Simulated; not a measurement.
Values are calculated unless marked as measured or tabulated.
Problem. Species: Bk21+. Configuration: [Xe] 4f14 5d8. Code: a radial shooting solver on a logarithmic mesh with Libxc functionals. Model: Dirac Kohn-Sham, PBE, spin-unpolarised, spherical densities, point nucleus; open shells are shared between the two j in proportion to 2j + 1.

Spin-orbit splittings of the eigenvalues, e(l+1/2) - e(l-1/2), with zeta = 2 splitting/(2l+1) and mean radii in bohr:

shell  occ.  splitting (eV)  zeta (eV)  <r> j=l-1/2  <r> j=l+1/2
2p        6            5003       3335      0.04175      0.05270
3p        6            1170      779.8       0.1270       0.1466
3d       10           229.5      91.80       0.1260       0.1317
4p        6           315.0      210.0       0.2902       0.3276
4d       10           56.95      22.78       0.3219       0.3327
4f       14           15.64      4.468       0.3159       0.3211
5p        6           86.29      57.53       0.6028       0.6691
5d        8           14.45      5.779       0.7102       0.7288
6p        0               ?          ?        1.100        1.192

Estimate the 6p splitting.

Solution. 31.13 eV (zeta = 20.75 eV).

Time and hardware: the calculation behind this needed 0.17 s of wall time on one thread (processor not recorded).
